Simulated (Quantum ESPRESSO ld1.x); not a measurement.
The numbers below are computed, except where a source is named.
Species: Am V. Configuration: [Hg] 5f5 6p4 7s2 (not the ground configuration). Code: ld1.x of Quantum ESPRESSO 7.5. Model: Dirac Kohn-Sham, relativistic LDA (MacDonald-Vosko exchange, VWN5 correlation), spin-unpolarised, spherical densities, point nucleus; open shells are shared between the two j in proportion to 2j + 1.

Radial electron density D(r) = 4 pi r^2 rho(r):

r (bohr),D(r) (e/bohr)
0.001556,46.65
0.001811,55.31
0.002108,65.06
0.002454,75.82
0.00288,88.05
0.003353,100.2
0.003904,112.4
0.004544,124.0
0.005333,134.8
0.006208,142.9
0.007227,147.9
0.008414,149.4
0.009874,147.3
0.01149,142.4
0.01338,136.4
0.01558,131.6
0.01814,130.7
0.02128,136.1
0.02478,147.7
0.02884,163.1
0.03358,177.3
0.0394,184.8
0.04587,181.1
0.0534,168.6
0.06217,155.0
0.07296,150.3
0.08493,159.3
0.09888,174.5
0.1151,180.8
0.1351,166.4
0.1573,138.7
0.1831,117.2
0.2131,115.8
0.2501,128.3
0.2912,131.2
0.339,112.8
0.3946,82.19
0.4594,57.28
0.5391,45.94
0.6276,42.95
0.7306,38.68
0.8505,31.09
0.9981,22.64
1.162,16.40
1.353,11.70
1.575,7.873
1.848,4.781
2.151,2.942
2.505,1.936
2.916,1.287
3.422,0.7170
3.983,0.3126
4.637,0.09683
5.399,0.02019
6.335,0.002389
7.375,0.0001872

D(r) has 4 maxima, at r = 0.00835, 0.0404, 0.112, 0.278 bohr, and minima at 0.0173, 0.0712, 0.198 bohr, inside which lie 2.08, 10.90, 30.14 electrons.

The run behind this took 0.86 s of wall time on one thread (processor not recorded).
